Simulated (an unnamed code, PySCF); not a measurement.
Gas-phase reaction R1 → P1 + P2, each structure at its B3LYP-D3(BJ)/def2-SVP stationary point, reached from a drawn start (curvature not checked).
R1, C5H14AgN3Si2 (SMILES Cn1ccn(C)[c]1=[Ag][N]([SiH3])[SiH3]) (charge 0, multiplicity 1):
```json
[
 {"atom": "Ag", "x (Å)": "-0.0115", "y (Å)": "0.0378", "z (Å)": "-0.7691"},
 {"atom": "C", "x (Å)": "0.0179", "y (Å)": "0.0274", "z (Å)": "1.3084"},
 {"atom": "C", "x (Å)": "-2.4344", "y (Å)": "0.1367", "z (Å)": "1.7358"},
 {"atom": "N", "x (Å)": "-1.0433", "y (Å)": "0.0688", "z (Å)": "2.1561"},
 {"atom": "C", "x (Å)": "-0.6301", "y (Å)": "0.0356", "z (Å)": "3.4783"},
 {"atom": "C", "x (Å)": "0.7297", "y (Å)": "-0.0277", "z (Å)": "3.4575"},
 {"atom": "N", "x (Å)": "1.1038", "y (Å)": "-0.0308", "z (Å)": "2.1233"},
 {"atom": "C", "x (Å)": "2.4818", "y (Å)": "-0.0903", "z (Å)": "1.6608"},
 {"atom": "H", "x (Å)": "-2.9824", "y (Å)": "-0.7537", "z (Å)": "2.0782"},
 {"atom": "H", "x (Å)": "-2.4653", "y (Å)": "0.1788", "z (Å)": "0.6401"},
 {"atom": "H", "x (Å)": "-2.9132", "y (Å)": "1.0386", "z (Å)": "2.1447"},
 {"atom": "H", "x (Å)": "-1.3282", "y (Å)": "0.0605", "z (Å)": "4.3104"},
 {"atom": "H", "x (Å)": "1.4521", "y (Å)": "-0.0689", "z (Å)": "4.2679"},
 {"atom": "H", "x (Å)": "3.0528", "y (Å)": "0.7651", "z (Å)": "2.0510"},
 {"atom": "H", "x (Å)": "2.4831", "y (Å)": "-0.0528", "z (Å)": "0.5645"},
 {"atom": "H", "x (Å)": "2.9568", "y (Å)": "-1.0262", "z (Å)": "1.9904"},
 {"atom": "N", "x (Å)": "-0.0343", "y (Å)": "0.0840", "z (Å)": "-2.8347"},
 {"atom": "Si", "x (Å)": "1.4760", "y (Å)": "-0.1336", "z (Å)": "-3.6232"},
 {"atom": "Si", "x (Å)": "-1.5778", "y (Å)": "0.0781", "z (Å)": "-3.5878"},
 {"atom": "H", "x (Å)": "1.4543", "y (Å)": "0.3771", "z (Å)": "-5.0356"},
 {"atom": "H", "x (Å)": "1.9498", "y (Å)": "-1.5609", "z (Å)": "-3.7067"},
 {"atom": "H", "x (Å)": "2.5777", "y (Å)": "0.5943", "z (Å)": "-2.9046"},
 {"atom": "H", "x (Å)": "-2.2514", "y (Å)": "-1.2678", "z (Å)": "-3.6448"},
 {"atom": "H", "x (Å)": "-2.5486", "y (Å)": "0.9612", "z (Å)": "-2.8547"},
 {"atom": "H", "x (Å)": "-1.5151", "y (Å)": "0.5688", "z (Å)": "-5.0061"}
]
```
P1: AgH6NSi2 (SMILES [SiH3][N]([SiH3])[Ag]), charge 0, multiplicity 1.
P2: C5H8N2 (SMILES CN1[C]N(C)C=C1), charge 0, multiplicity 1.

P less R. No zero-point or thermal terms; singlets are restricted closed shells; no spin–orbit coupling. One arrangement of each flexible species, with no search for the lowest. The spin states of the d-block species are the ones drawn and need not be the lowest.

Correlated levels freeze the cores.

Programs: unnamed code; PySCF for M06-2X. All values are computed, each at the level named. Elements past Kr take the def2 small-core potentials, without spin–orbit coupling.

**Question.** Give the reaction energy at the level PBE/def2-TZVPP.

**Answer.** 57.5 kcal/mol

**Question.** What reaction energy does M06-2X/def2-TZVPP give?

**Answer.** 49.3 kcal/mol

**Question.** Predict the reaction energy from SCS-MP2/def2-TZVPP.

**Answer.** 55.3 kcal/mol
